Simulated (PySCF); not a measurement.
Species: C₄H₁₁BO₃.
SMILES with atom numbers: `[CH3:1][CH2:2][O:3][B:4]([O:5][CH3:6])[O:7][CH3:8]` (hydrogens: H9, H10, H11 on C1; H12, H13 on C2; H14, H15, H16 on C6; H17, H18, H19 on C8)

Cartesian coordinates in Å at the PBE0-D3(BJ)/def2-SVP level; atoms count from 1:
```
atom  x, y, z in Å
C1     2.538    0.554    0.089
C2     1.737   -0.290   -0.878
O3     0.612   -0.869   -0.252
B4    -0.545   -0.169   -0.104
O5    -1.600   -0.732    0.546
C6    -1.491   -2.003    1.130
O7    -0.652    1.094   -0.604
C8    -1.845    1.821   -0.472
H9     1.942    1.412    0.435
H10    2.838   -0.040    0.966
H11    3.448    0.941   -0.394
H12    1.419    0.320   -1.740
H13    2.349   -1.122   -1.262
H14   -1.021   -2.729    0.448
H15   -0.890   -1.970    2.055
H16   -2.502   -2.353    1.387
H17   -2.613    1.464   -1.179
H18   -2.261    1.744    0.545
H19   -1.633    2.877   -0.694
```

Level: B3LYP/def2-SVPD in PySCF, non-relativistic, on one gas-phase PBE0-D3(BJ)/def2-SVP geometry that isn't relaxed in the solvent. The solvent is an IEF-PCM continuum (van der Waals radii × 1.2), and excitations are vertical TDDFT with non-equilibrium linear response and a frozen core. The model holds no explicit solvent molecules, cavitation or dispersion.

Gas-phase singlets (H = HOMO, L = LUMO):

| state | E (eV) | λ (nm) | f | leading configurations |
| --- | --- | --- | --- | --- |
| S1 | 7.201 | 172 | 0.003 | H→L 65%, H-1→L 32% |
| S2 | 7.236 | 171 | 0.007 | H-1→L 65%, H→L 32% |
| S3 | 7.958 | 156 | 0.035 | H→L+1 70%, H-1→L+2 24% |
| S4 | 7.971 | 156 | 0.001 | H-2→L 84% |
| S5 | 8.047 | 154 | 0.019 | H-1→L+2 47%, H-1→L+1 20%, H→L+1 18% |

Problem. What are the lowest 5 singlets in cyclohexane (ε = 2.017)?

Solution. 
```json
{"state": "S1", "E (eV)": "7.208", "λ (nm)": "172", "f": "0.003", "leading configurations": "H→L 70%, H-1→L 27%", "change by rank (eV)": "+0.007"}
{"state": "S2", "E (eV)": "7.251", "λ (nm)": "171", "f": "0.008", "leading configurations": "H-1→L 70%, H→L 27%", "change by rank (eV)": "+0.015"}
{"state": "S3", "E (eV)": "7.975", "λ (nm)": "155", "f": "0.000", "leading configurations": "H-2→L 88%", "change by rank (eV)": "+0.017"}
{"state": "S4", "E (eV)": "8.001", "λ (nm)": "155", "f": "0.044", "leading configurations": "H→L+1 64%, H-1→L+2 25%", "change by rank (eV)": "+0.030"}
{"state": "S5", "E (eV)": "8.093", "λ (nm)": "153", "f": "0.023", "leading configurations": "H-1→L+2 43%, H→L+1 20%, H-1→L+1 16%", "change by rank (eV)": "+0.046"}
```

Problem. What are the lowest 5 singlets in benzene (ε = 2.271)?

Solution. 
```
state  E (eV)  λ (nm)      f             leading configurations  change by rank (eV)
   S1   7.209     172  0.003                 H→L 70%, H-1→L 26%               +0.008
   S2   7.253     171  0.008                 H-1→L 70%, H→L 27%               +0.017
   S3   7.976     155  0.000                          H-2→L 88%               +0.018
   S4   8.008     155  0.046             H→L+1 64%, H-1→L+2 25%               +0.037
   S5   8.100     153  0.024  H-1→L+2 42%, H→L+1 20%, H→L+2 15%               +0.053
```

Problem. How do the frontier levels move from gas to benzene?

Solution. 
```csv
orbital,gas (eV),solvent (eV),change (eV),"Löwdin shares, gas","Löwdin shares, solvent"
LUMO+2,0.92,0.98,+0.06,"C6 21 %, H16 11 %, H15 10 %, H14 8 %","C6 20 %, H16 10 %, H15 10 %, O7 8 %"
LUMO+1,0.87,0.94,+0.07,"C8 13 %, C1 13 %, C2 9 %, H13 9 %","C1 13 %, C8 12 %, C2 9 %, H13 9 %"
LUMO,0.20,0.22,+0.02,"B4 37 %, C8 9 %, C6 8 %, C1 6 %","B4 38 %, C8 8 %, C6 8 %, C1 5 %"
HOMO,-7.90,-7.91,-0.01,"O3 33 %, O7 30 %, C8 8 %, C1 6 %","O7 34 %, O3 29 %, C8 9 %, C1 6 %"
HOMO-1,-7.93,-7.95,-0.02,"O5 43 %, O7 12 %, C6 10 %, O3 9 %","O5 42 %, O3 13 %, C6 10 %, O7 9 %"
HOMO-2,-8.63,-8.63,0.00,"O3 32 %, C2 20 %, H12 9 %, H13 8 %","O3 31 %, C2 20 %, H12 9 %, H13 8 %"
HOMO-3,-8.81,-8.81,0.00,"O5 28 %, O7 19 %, C6 11 %, C8 11 %","O5 27 %, O7 20 %, C8 12 %, C6 11 %"
```

The HOMO–LUMO gap goes from 8.11 to 8.13 eV.

The run took about 2 min of CPU time (one thread, shared machine). This is the whole response run at B3LYP/def2-SVPD in benzene, SCF included.
